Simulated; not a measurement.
(Me2Ga-mu-NCS)2 (C6H12Ga2N2S2). The state is a singlet with charge 0. Geometry r2SCAN-D4/def2-SVP; atoms count from 1.

```xyz
24

Ga    0.397   -0.770    1.274
C     1.996   -0.041    2.133
C    -0.806   -2.258    1.682
N     0.776   -0.844   -0.751
C     1.462   -1.595   -1.419
S     2.349   -2.566   -2.283
Ga   -0.396    0.771   -1.274
C    -1.999    0.059   -2.140
C     0.821    2.250   -1.674
N    -0.784    0.837    0.750
C    -1.479    1.582    1.417
S    -2.377    2.544    2.279
H     1.761    0.322    3.147
H     2.781   -0.810    2.221
H     2.399    0.801    1.548
H    -1.258   -2.135    2.679
H    -1.615   -2.316    0.939
H    -0.258   -3.215    1.673
H    -2.385   -0.809   -1.584
H    -2.791    0.823   -2.182
H    -1.779   -0.260   -3.171
H     1.606    2.321   -0.907
H     1.304    2.103   -2.653
H     0.276    3.207   -1.704
```

Question: Estimate the Mulliken populations from the PBE0/def2-TZVP orbitals of the program.

Answer: 
```json
{"atom": "Ga1", "charge (e)": "0.33"}
{"atom": "C2", "charge (e)": "-0.50"}
{"atom": "C3", "charge (e)": "-0.50"}
{"atom": "N4", "charge (e)": "-0.20"}
{"atom": "C5", "charge (e)": "0.13"}
{"atom": "S6", "charge (e)": "-0.15"}
{"atom": "Ga7", "charge (e)": "0.33"}
{"atom": "C8", "charge (e)": "-0.50"}
{"atom": "C9", "charge (e)": "-0.50"}
{"atom": "N10", "charge (e)": "-0.20"}
{"atom": "C11", "charge (e)": "0.13"}
{"atom": "S12", "charge (e)": "-0.15"}
{"atom": "H13", "charge (e)": "0.15"}
{"atom": "H14", "charge (e)": "0.15"}
{"atom": "H15", "charge (e)": "0.15"}
{"atom": "H16", "charge (e)": "0.15"}
{"atom": "H17", "charge (e)": "0.15"}
{"atom": "H18", "charge (e)": "0.15"}
{"atom": "H19", "charge (e)": "0.15"}
{"atom": "H20", "charge (e)": "0.15"}
{"atom": "H21", "charge (e)": "0.15"}
{"atom": "H22", "charge (e)": "0.15"}
{"atom": "H23", "charge (e)": "0.15"}
{"atom": "H24", "charge (e)": "0.15"}
```
Mulliken values and Mayer orders depend strongly on the basis.

Question: And the Mayer bond orders between bonded heavy atoms (over 0.3)?

Answer: Ga1–C2 1.03 (1.96 Å); Ga1–C3 1.03 (1.96 Å); Ga1–N4 0.50 (2.06 Å); Ga1–N10 0.50 (2.06 Å); N4–C5 2.00 (1.22 Å); N4–Ga7 0.50 (2.06 Å); C5–S6 2.12 (1.57 Å); Ga7–C8 1.03 (1.96 Å); Ga7–C9 1.03 (1.96 Å); Ga7–N10 0.50 (2.06 Å); N10–C11 2.00 (1.22 Å); C11–S12 2.12 (1.57 Å).
